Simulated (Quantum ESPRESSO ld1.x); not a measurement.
Results of a calculation; reference values are marked as such.
Rn LVI, configuration [Ar] 3d10 4s2 4p1. Level of theory: scalar-relativistic Kohn-Sham, LDA (Slater exchange, Perdew-Wang correlation), spin-polarised, spherical densities, point nucleus; open shells are filled with parallel spins first (ld1.x of Quantum ESPRESSO 7.5).

Normalised radial functions P(r) = r R(r), r in bohr:

r	3p down
0.001512	0.0322
0.00215	0.0569
0.003081	0.1012
0.004382	0.1760
0.00628	0.3043
0.00893	0.5047
0.0127	0.7989
0.0182	1.1837
0.02588	1.5410
0.03709	1.6263
0.05274	1.0632
0.0756	-0.3592
0.1075	-2.0284
0.1541	-2.7432
0.2191	-1.9188
0.314	-0.6498
0.4465	-0.0904
0.64	-0.0033
0.91	0.0000

3p down: eigenvalue -6585.7 eV, 1 radial node at r = 0.0701 bohr, <r> = 0.162 bohr, 90 % of the charge inside 0.242 bohr.

Time and hardware: the run behind this took 0.78 s of wall time on one thread (processor not recorded).
